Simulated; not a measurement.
Starting geometry of a relaxation: ScF2 (intended: SMILES [F][Sc][F]), every atom displaced at random, sigma 0.30 A.

```xyz
3

Sc     1.0688     0.1028     0.0663
F     -0.4807     0.8746    -1.1005
F     -0.5881    -0.9773     1.0342
```
Charge 0, spin multiplicity 2.

Problem. Where does a relaxation with PBE/def2-TZVP, unrestricted take it?

Solution. After 7 energy evaluations the energy has fallen by 44.9 kcal/mol and the intended bonds are there. The end point (C2v): minimum.

Final geometry:
```xyz
3

Sc     0.6347     0.0451     0.0580
F     -0.2820     0.9979    -1.2093
F     -0.3527    -1.0428     1.1513
```

At the end point <S²> = 0.75. The multiplicity was held at 2; other spin states were not compared, and one may lie lower. Bonds are judged by distance (1.2 times the sum of covalent radii, 1.32 for bridging hydrogen, 1.5 where pieces are held stiffly; atoms across a flat four-ring of two O, N, S or halogen bridges, and doubly bridged s-block atoms, are not joined).
